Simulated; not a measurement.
Values are calculated unless marked as measured or tabulated.
Sr3+, 35 electrons, occupied as [Ar] 3d10 4s2 4p5 (the NIST ground configuration). Code: a radial shooting solver on a logarithmic mesh with Libxc functionals. Model: scalar-relativistic Kohn-Sham, PBE, spin-polarised, spherical densities, finite nucleus; open shells are filled with parallel spins first (spin-orbit coupling, left out, can overturn this in heavy ions); Fermi nuclear charge, rms radius 4.224 fm.

Normalised radial functions P(r) = r R(r), r in bohr:

| r | 3d up |
|---|---|
| 0.001989 | 0.0000 |
| 0.002611 | 0.0000 |
| 0.003427 | 0.0000 |
| 0.004498 | 0.0001 |
| 0.005951 | 0.0002 |
| 0.007812 | 0.0005 |
| 0.01025 | 0.0011 |
| 0.01346 | 0.0023 |
| 0.01767 | 0.0049 |
| 0.02319 | 0.0102 |
| 0.03044 | 0.0211 |
| 0.03995 | 0.0422 |
| 0.05244 | 0.0822 |
| 0.06883 | 0.1537 |
| 0.09034 | 0.2736 |
| 0.1195 | 0.4641 |
| 0.1569 | 0.7174 |
| 0.2059 | 1.0108 |
| 0.2703 | 1.2761 |
| 0.3548 | 1.4165 |
| 0.4657 | 1.3542 |
| 0.6113 | 1.0928 |
| 0.8024 | 0.7259 |
| 1.053 | 0.3839 |
| 1.382 | 0.1536 |
| 1.829 | 0.0410 |
| 2.401 | 0.0070 |
| 3.151 | 0.0007 |
| 4.137 | 0.0000 |
| 5.43 | 0.0000 |
| 7.127 | 0.0000 |

3d up: eigenvalue -158.33 eV, 0 radial nodes, <r> = 0.498 bohr, 90 % of the charge inside 0.807 bohr.

Run time: the calculation behind this took 0.21 s of wall time on one thread (processor not recorded).
